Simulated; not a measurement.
The same atomization along the group F, Cl, Br, I.

Program: an electronic-structure code. Geometries: PBE0-D4/def2-TZVP. ΔE: electronic, gas phase. CBS: MP2 limit from def2 TZ/QZ plus the TZ coupled-cluster correction, frozen cores. This one scheme is used for every species, atoms too. For atomizations the MP2-based limit and the directly extrapolated one differ by several kJ/mol either way, and by 10 to 25 for some Ge, Se and Sn compounds, so smaller differences from it don't rank the levels. DFT in def2-TZVPP. No spin–orbit coupling; open shells (•) take unrestricted orbitals. Spin–orbit coupling would lower the free atoms: a little for C, Cl, F; clearly for Br; strongly for I, Sn. def2 core potentials past Kr. Bonds to Br, I, Sn are less sure, by a few kJ/mol each and by 10 to 20 or more in all where they break to atoms, as the def2 sets lack core-valence functions. Scalar relativity is left out up to krypton.

```csv
reaction,ωB97M-V (kJ/mol),B97M-V (kJ/mol),PBE0-D4 (kJ/mol)
`[CH3][Sn]([CH3])([CH3])[F]` → 3 C• + F• + 9 H• + Sn•,5058,5072,5048
`[CH3][Sn]([CH3])([CH3])[Cl]` → 3 C• + Cl• + 9 H• + Sn•,4959,4977,4957
`[CH3][Sn]([CH3])([CH3])[Br]` → 3 C• + Br• + 9 H• + Sn•,4909,4923,4917
`[CH3][Sn]([CH3])([CH3])[I]` → 3 C• + I• + 9 H• + Sn•,4853,4864,4866
```

Problem. Give the CCSD(T)/CBS values in the same order. (Best estimate.)

Solution. Computed: 5085, 4979, 4945, 4896 kJ/mol.

Largest T1 diagnostic: 0.011, for `[CH3][Sn]([CH3])([CH3])[F]`.

Wall times of runs on species here (14 atoms): PBE0-D4/def2-TZVPP single point (4 runs), 3.6 to 14 s each on 2 to 4 threads, plus one NVIDIA H100 GPU for 3 of the runs; PBE0-D4/def2-TZVP vibrational analysis (4 runs), 2.7 to 4.2 min each on 2 to 4 threads, plus one NVIDIA H100 GPU for 3 of the runs. They ran on AMD EPYC 7R13 or Arm Neoverse V2. The hosts and some GPUs were shared with other jobs. The program was a development build.
